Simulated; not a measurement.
Question: Method: scalar-relativistic Kohn-Sham, LDA (Slater exchange, Perdew-Wang correlation), spin-polarised, spherical densities, finite nucleus; open shells are filled with parallel spins first (spin-orbit coupling, left out, can overturn this in heavy ions); Fermi nuclear charge, rms radius of each element as measured or else 0.836 A^(1/3) + 0.57 fm; computed with a radial shooting solver on a logarithmic mesh with Libxc functionals. Response by self-consistent Sternheimer equations with the Hartree and adiabatic LDA kernel, the relativistic mass of each level held fixed and spin-orbit coupling left out. For heavy and open-shell atoms this level of theory can miss by tens of per cent. Estimate the static dipole polarisabilities of Sg4+ ([Rn] 5f14 6d2) and Sg+ ([Rn] 5f14 6d3 7s2) and the C6 coefficients of the three pairs.

Answer: alpha = 6.726 and 34.99 bohr^3; C6 = 41.54 (Sg4+-Sg4+), 112.7 (Sg4+-Sg+), 377.8 (Sg+-Sg+) hartree bohr^6.

Of two timed runs behind this, the shorter took 4.5 s of wall time and the longer 4.8 s, on one thread (processor not recorded).
